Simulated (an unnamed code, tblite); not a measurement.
Cost and result up the ladder for cis-WO2(acac)2 (C10H14O6W) (31 atoms). The state is a singlet with charge 0. Geometry: PBE-D4/def2-SVP.

Cartesian coordinates in Å:
```
W -0.6254 0.3563 -1.8090
O -2.1305 1.0667 -2.2868
O 0.2046 0.0313 -3.2935
O -1.2285 0.4541 0.3436
C -1.6769 -0.4294 1.1382
C -1.9566 0.0124 2.5535
C -1.9285 -1.7771 0.7486
C -1.7247 -2.2545 -0.5484
C -2.0381 -3.6752 -0.9230
O -1.2585 -1.5415 -1.5331
H -2.2756 -0.8159 3.2121
H -1.0494 0.4948 2.9706
H -2.7480 0.7903 2.5365
H -2.3199 -2.4766 1.4988
H -2.4380 -4.2590 -0.0742
H -1.1195 -4.1620 -1.3110
H -2.7722 -3.6796 -1.7554
O 0.2645 2.1075 -1.3405
C 1.3073 2.4926 -0.6624
C 1.5011 3.9822 -0.6412
C 2.1865 1.6302 -0.0031
C 2.0589 0.2108 -0.0247
C 3.0732 -0.6496 0.6876
O 1.1237 -0.3960 -0.6331
H 2.3942 4.2853 -0.0653
H 1.5877 4.3537 -1.6835
H 0.5983 4.4622 -0.2101
H 3.0281 2.0737 0.5449
H 3.8132 -0.0632 1.2619
H 3.6043 -1.2724 -0.0618
H 2.5449 -1.3520 1.3636
```

The unnamed code on 2 threads of AMD EPYC 7R13 on a shared host and a share (18 GiB) of an NVIDIA H100 80GB HBM3; xTB runs through tblite. Times are rough, summed over both states, and most runs start from the orbitals of an earlier one. PBE0-D4/def2-TZVP serves as the yardstick here, not as an exact answer. The other state is a triplet.

In the def2 sets W takes a core potential; there is no spin–orbit coupling. The xTB rows come from tblite. Single mean-field runs in def2-TZVP are fitted with def2-universal-jkfit.

xTB has no spin-polarisation term.

```tsv
level	functions	wall time
GFN2-xTB	87	-
GFN1-xTB	101	-
r2SCAN-D4/def2-TZVP	620	30 s
PBE0-D4/def2-TZVP (with forces)	620	33 s
PBE-D4/def2-TZVP (with forces)	620	36 s
```

Task: Estimate what each level gives for the vertical triplet (eV).

Result: 
```csv
level,vertical triplet (eV),difference from PBE0-D4/def2-TZVP (eV)
GFN2-xTB,2.27,-0.75
GFN1-xTB,3.18,0.16
r2SCAN-D4/def2-TZVP,2.91,-0.11
PBE0-D4/def2-TZVP (with forces),3.02,0.00
PBE-D4/def2-TZVP (with forces),2.92,-0.09
```
